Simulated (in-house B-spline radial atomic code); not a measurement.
Md8+: [Ar] (3d3/2)4 (3d5/2)5 4s2 4p6 4d10 4f14 5s2 5p6 5d10 5f9 6s2 (6p1/2)1 (6p3/2)4 (with a hole in an inner shell)

Level of theory: Dirac-Hartree-Fock, average of the jj configuration, Fermi nucleus of rms radius 5.89206 fm; calculated with a radial B-spline atomic code at the basis-set limit.

Effective charges: Z_r = [3n² - l(l+1)]/(2<r>) from the radius, Z_e = n√(-2ε) from the energy, and Slater's rules. Values are occupation-weighted means over j. An effective charge above Z reflects the relativistic contraction of the inner shells.

```csv
shell,electrons,ε (eV),<r> (bohr),Z_r,Z_e,Slater
1s,2,-146940,0.01181,127.00,103.92,100.70
2s,2,-28888,0.04862,123.40,92.16,96.85
2p,6,-23828,0.04647,107.59,83.70,96.85
3s,2,-7749.4,0.1269,106.36,71.60,89.75
3p,6,-6331.7,0.1321,94.60,64.72,89.75
3d,9,-5028.6,0.1227,85.55,57.67,80.20
4s,2,-2240.8,0.2727,88.01,51.33,74.10
4p,6,-1763.3,0.2943,78.15,45.54,74.10
4d,10,-1263.7,0.3058,68.68,38.55,62.85
4f,14,-802.92,0.2943,61.16,30.73,51.45
5s,2,-638.96,0.5532,67.78,34.26,44.35
5p,6,-478.87,0.6183,59.03,29.66,44.35
5d,10,-300.65,0.7091,48.65,23.50,30.85
6s,2,-192.6,1.146,47.11,22.57,16.95
5f,9,-143.32,0.8835,35.65,16.23,21.20
6p,5,-141.91,1.354,39.15,19.38,16.95
```

The least bound orbital is 6p3/2 at -136.8 eV, and it is also the most diffuse (<r> = 1.387 bohr). The part-filled 3d shell lies below the filled 6s shell in orbital energy.

For the 1s electron the small component carries 15.9 % of the norm, the zero-frequency Breit interaction raises the level by 713.6 eV, self-energy by 518.4 eV, and vacuum polarisation lowers it by 149.9 eV.

The calculation behind this took 2.5 s on one thread (processor not recorded).
